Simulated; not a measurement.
`F[CH2][AlH][F]` + `FC1([SiH3])C[SiH2]1` → `F[CH2][AlH][SiH3]` + `FC1(F)C[SiH2]1` at 400 K and 1 bar (redistribution).

Calculated with an electronic-structure code (gas phase, PBE0-D4/def2-TZVP geometries, no zero-point term in ΔE). CCSD(T)/CBS is the MP2 limit (def2-TZVPP, def2-QZVPP) plus CCSD(T) − MP2 in def2-TZVPP, frozen cores. One conformer a species, not always the lowest.

```json
{"species": "`F[CH2][AlH][F]`", "CCSD(T)/CBS energy (Eh)": "-481.50843", "H − E (kJ/mol)": "126.0", "S (J/(mol·K))": "343.0"}
{"species": "`FC1([SiH3])C[SiH2]1`", "CCSD(T)/CBS energy (Eh)": "-758.19921", "H − E (kJ/mol)": "236.6", "S (J/(mol·K))": "386.9"}
{"species": "`F[CH2][AlH][SiH3]`", "CCSD(T)/CBS energy (Eh)": "-672.50700", "H − E (kJ/mol)": "191.7", "S (J/(mol·K))": "402.4"}
{"species": "`FC1(F)C[SiH2]1`", "CCSD(T)/CBS energy (Eh)": "-567.10722", "H − E (kJ/mol)": "169.4", "S (J/(mol·K))": "342.1"}
```

H − E and S are ideal-gas, rigid-rotor, harmonic terms from PBE0-D4/def2-TZVP, for one conformer and one mirror image of each species. 1 Eh = 2625.50 kJ/mol, R = 8.31446 J/(mol·K).

Problem. By hand: ΔE, ΔH, ΔS and ΔG.

Solution. ΔE = (-672.50700) + (-567.10722) − (-481.50843) − (-758.19921) = 0.09342 Eh = 245.3 kJ/mol. Δ(H − E) = 191.7 + 169.4 − 126.0 − 236.6 = -1.5, so ΔH = 243.8 kJ/mol. ΔS = 402.4 + 342.1 − 343.0 − 386.9 = 14.6 J/(mol·K). ΔG = 243.8 − 400 × (14.6)/1000 = 238.0 kJ/mol.

Problem. By hand: the equilibrium constant, and the temperature at which ΔG would vanish if ΔH and ΔS stayed fixed.

Solution. log₁₀ K = −ΔG/(RT ln 10) = -31.1. ΔG = 0 at ΔH/ΔS = 16699 K, far beyond where these terms or the molecules hold.

The number of gas molecules stays the same, so ΔS is small and ΔH decides. A doubt of 5 kJ/mol in ΔE shifts log₁₀ K by 0.7 here. Other conformers and mirror images would add mixing entropy, several J/(mol·K) or more a flexible species. Modes under 60 cm⁻¹, often nearly free rotors, make the harmonic entropy too high. These are equilibria of isolated gas molecules and say nothing of rates. Largest T1 diagnostic: 0.013 (customary marks: 0.02 for closed shells, 0.045 for open ones).

Wall times of runs on species here (7 to 12 atoms): PBE0-D4/def2-TZVPP single point (4 runs), 2.5 to 4.2 s each; MP2/def2-QZVPP single point (4 runs), 16 to 30 s each; PBE0-D4/def2-TZVP relaxation (4 runs), 23 to 39 s each; CCSD(T)/def2-TZVPP single point (4 runs), 54 s to 3.2 min each; PBE0-D4/def2-TZVP vibrational analysis (4 runs), 79 s to 3.2 min each. They ran on 2 to 4 threads of Arm Neoverse V1 or Arm Neoverse V2. The hosts were shared, and the program was a development build.
